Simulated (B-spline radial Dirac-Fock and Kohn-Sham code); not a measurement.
Form factor and incoherent scattering function of Fm¹⁷⁺

System: fermium as Fm¹⁷⁺, [Xe] 4f14 5d10 5f3 6s2.

These are calculated numbers from an atomic code on a B-spline grid; the model is Dirac-Fock densities. f₀ is the Fourier transform of the spherical electron density, S the Waller-Hartree incoherent function, and s = sin θ/λ.

```tsv
s (Å⁻¹)	f₀	S
0	83.000	0.000
0.05	82.678	0.307
0.1	81.728	1.186
0.15	80.199	2.527
0.2	78.166	4.181
0.25	75.722	6.001
0.3	72.973	7.869
0.35	70.024	9.714
0.4	66.973	11.507
0.45	63.908	13.249
0.5	60.900	14.952
0.6	55.252	18.274
0.7	50.269	21.479
0.8	45.992	24.526
0.9	42.347	27.402
1	39.218	30.121
1.1	36.486	32.686
1.2	34.051	35.077
1.4	29.801	39.270
1.6	26.144	42.734
1.8	22.995	45.691
2	20.360	48.333
2.5	15.889	54.123
3	13.468	59.011
3.5	11.795	62.925
4	10.263	65.912
5	7.582	70.054
6	5.885	72.891
```

f₀ starts at the number of electrons, 83, and has fallen to half at s ≈ 0.93 Å⁻¹. The sum of ⟨r²⟩ over the electrons is 17.56 bohr².
